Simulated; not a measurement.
A set of 12 reactions (substitution), with CCSD(T)/CBS values in kJ/mol:

```
                                                                        reaction     ΔE
               `N=[CH][Al]1[CH2][CH2]1` + `OCS` → `N=CSCO` + `[CH2]1[CH2][AlH]1`  -18.3
                                        `C=C(O)CO` + `FCS` → `C=C(O)SCF` + CH₃OH   17.8
                                       `CC(O)O` + `COB(O)F` → `COB(F)OC` + `OCO`   77.3
                     `C#[C][GeH2][CH3]` + `CC(O)O` → `C#COC(C)O` + `[CH3][GeH3]`  117.8
                    `C[CH]1[CH2][GeH2]1` + H₂Se → `[SeH][CH]1[CH2][GeH2]1` + CH₄   -5.5
   `[CH3][Al]([CH3])[C]#N` + `[OH][Zn][SH]` → `C[S][Zn][OH]` + `[CH3][AlH][C]#N`   76.0
                                 `C[CH](C)[Ge][F]` + H₂S → `CC(C)S` + `[F][GeH]`   42.4
                                                 `CCBSC` + `BN` → `BNC` + `CCBS`   22.7
                                       `C=C(C)C=O` + `C=N` → `C=NC(=C)C` + `C=O`   45.4
                           `CB(O)C=O` + `C=CN[SiH3]` → `C=CN([SiH3])C=O` + `CBO`  -34.6
              `CO[SiH](N)O` + `[OH][SnH2][OH]` → `C[O][SnH2][OH]` + `N[SiH](O)O`    7.2
`C[CH2][Sn][OH]` + `[CH3][In]([OH])[F]` → `C[O][In]([CH3])[F]` + `[CH3][Sn][OH]`   43.8
```

Calculated with an electronic-structure code (gas phase, PBE0-D4/def2-TZVP geometries, no zero-point term in ΔE). CCSD(T)/CBS adds triple-zeta CCSD(T) − MP2 to the extrapolated MP2 energy (def2 sets, frozen cores). This one scheme is used for every species. DFT in def2-TZVPP. B3LYP here is the variant with VWN-RPA as its local correlation; programs differ in this. def2 core potentials past Kr. For Ge, In, Se, Sn outer-core shells are correlated without core-valence functions, which leaves a few kJ/mol of doubt a bond. Scalar relativity is left out up to krypton. Each species was taken in one conformer, which may not be the lowest.

Q: Give the mean, mean absolute and largest difference (level minus CCSD(T)/CBS, kJ/mol) for: PBE-D4, r2SCAN-D4, PBE0-D4, B3LYP-D4, ωB97M-V, B3LYP, HF/def2-TZVPP, MP2/def2-TZVPP, CCSD/def2-TZVPP, CCSD(T)/def2-TZVPP, MP2/def2-QZVPP, SCS-MP2/def2-QZVPP, MP2/CBS(def2), CCSD/CBS(def2). (An estimate is asked.)

A: the program gave:
| level | mean | mean absolute | largest |
| --- | --- | --- | --- |
| PBE-D4 | -5.8 | 6.2 | -26.3 |
| r2SCAN-D4 | -4.1 | 5.4 | -19.6 |
| PBE0-D4 | -3.8 | 4.3 | -20.4 |
| B3LYP-D4 | -5.0 | 5.5 | -20.2 |
| ωB97M-V | -1.5 | 2.8 | -12.1 |
| B3LYP | -4.0 | 5.4 | -20.0 |
| HF/def2-TZVPP | -2.6 | 8.5 | -16.7 |
| MP2/def2-TZVPP | -0.6 | 3.4 | -7.7 |
| CCSD/def2-TZVPP | 0.4 | 2.6 | 6.4 |
| CCSD(T)/def2-TZVPP | -0.4 | 1.3 | -3.1 |
| MP2/def2-QZVPP | -0.4 | 3.7 | -6.7 |
| SCS-MP2/def2-QZVPP | -1.2 | 2.0 | -4.1 |
| MP2/CBS(def2) | -0.2 | 4.0 | -6.5 |
| CCSD/CBS(def2) | 0.8 | 1.6 | 4.0 |

The largest T1 diagnostic in the set is 0.016, for `[CH3][Sn][OH]` (customary mark 0.02).

CCSD(T)/CBS is a level of theory with its own doubt, and the functionals carry their triple-zeta basis error, so these figures describe this set and don't rank the functionals.

Wall-clock times of runs on species here (3 to 14 atoms): PBE-D4/def2-TZVPP single point (47 runs), 0.2 to 7.5 s each on 2 to 4 threads; B3LYP-D4/def2-TZVPP single point (47 runs), 0.25 to 14 s each on 2 to 4 threads; B97M-V/def2-TZVPP single point (37 runs), 0.55 to 22 s each on 2 to 4 threads; CCSD(T)/def2-QZVPP single point (15 runs), 3.1 to 87 s each on 2 threads, plus one NVIDIA H100 GPU for 7 of the runs; MP2/def2-QZVPP single point (30 runs), 4.6 to 39 s each on 2 to 4 threads, plus one NVIDIA H100 GPU for one of the runs; PBE0-D4/def2-TZVP vibrational analysis (37 runs), 1.7 s to 6.3 min each on 2 to 4 threads, plus one NVIDIA H100 GPU for 2 of the runs. They ran on various AMD EPYC, Arm Neoverse and Intel Xeon processors (where recorded). Some hosts and some GPUs were shared with other jobs. The program was a development build.
